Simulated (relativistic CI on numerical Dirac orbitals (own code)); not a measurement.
# One change at a time: Hs³⁴⁺

Base calculation: Dirac-Coulomb-Breit CI, orbitals from a KLI potential per configuration, a model potential for QED, unscaled Slater integrals.

CI space (outside the closed core [Kr] 4d10 4f14): 5s²5p⁶5d⁶, 5s²5p⁶5d⁵5f, 5s²5p⁵5d⁷, 5s²5p⁶5d⁵5g, 5s²5p⁶5d⁵6s, 5s²5p⁵5d⁶5f, 5s5p⁶5d⁷, 5s²5p⁶5d⁴5f6s, 5s²5p⁶5d⁵6p, 5s²5p⁵5d⁶5g, 5s5p⁶5d⁶5f, 5s²5p⁶5d⁴6s6p, 5s²5p⁶5d⁵7s, 5s5p⁶5d⁶6s, 5p⁶5d⁷6p, 5s²5p⁶5d⁴6s², 5s²5p⁶5d³5f6s², 5s²5p⁶5d³5g6s², 5s²5p⁵5d⁴5f6s², 5p⁶5d⁸, 5p⁵5d⁹, 5p⁵5d⁸5f. Double excitations out of closed p, d and f shells are left out; levels of such configurations are missing from the list, as are those of other unlisted configurations, and high levels can miss mixing partners. These lack a partner that the ground configuration has and come out too high: 5s²5p⁵5d⁶5g.

Variants: (1) P86 correlation estimate; (2) only the first configuration. Shifts of the energy above 5s²5p⁶5d⁶ ³F4, in cm⁻¹, for the lowest level and the first level of each name with at least 55 % of one term (blank where a level changes its place among those of its configuration and J or its character, or is not in the variant):

| Level | Base | Δ(1) | Δ(2) |
| --- | --- | --- | --- |
| 5s²5p⁶5d⁶ ³F4 | 0 | 0 | 0 |
| 5s²5p⁶5d⁶ ³P0 | 74049 | -3 | -5655 |
| 5s²5p⁶5d⁶ ⁵D3 | 225614 | 0 | -208 |
| 5s²5p⁶5d⁶ ³G5 | 249503 | +1 | +2433 |
| 5s²5p⁶5d⁶ ³H6 | 250606 | +1 | +3198 |
| 5s²5p⁶5d⁶ ³P1 | 307318 | +1 | +103 |
| 5s²5p⁶5d⁶ ³F3 | 313017 | 0 | +416 |
| 5s²5p⁶5d⁶ ⁵D2 | 468721 | -2 | -2032 |
| 5s²5p⁶5d⁶ ⁵D0 | 477117 | -2 | -3823 |
| 5s²5p⁶5d⁶ ³H5 | 495940 | 0 | +1045 |
| 5s²5p⁶5d⁶ ¹I6 | 505724 | 0 | +2102 |
| 5s²5p⁶5d⁶ ¹D2 | 612961 | +1 | -173 |
| 5s²5p⁶5d⁶ ¹S0 | 661738 | -1 | -2961 |
| 5s²5p⁵5d⁷ ⁵G°6 | 1465675 | +908 |  |
| 5s²5p⁵5d⁷ ³P°0 | 1486934 | +909 |  |
| 5s²5p⁵5d⁷ ⁵G°5 | 1707109 | +922 |  |

At this charge energies of transitions that change n are usually good to better than 1 %, and those within a shell (Δn = 0) to a few per cent. Terms inside the open d or f shell come out 10 to 20 % too wide with unscaled integrals.

Ionisation energy from the two ground configurations alone: base 1140.61 eV; P86 correlation estimate 1142.68 eV. The NIST ASD value (theoretical) is 1140 eV.

LS names give the leading component of a level, which can be under half, so a name can repeat, a term be missing and a line seem to break the LS rules.

Cost: 3 timed runs behind this took 0.18 to 21 s of wall time each, on one thread of Intel Xeon 6975P-C (Granite Rapids). The hosts were shared with other jobs, which can slow a run.
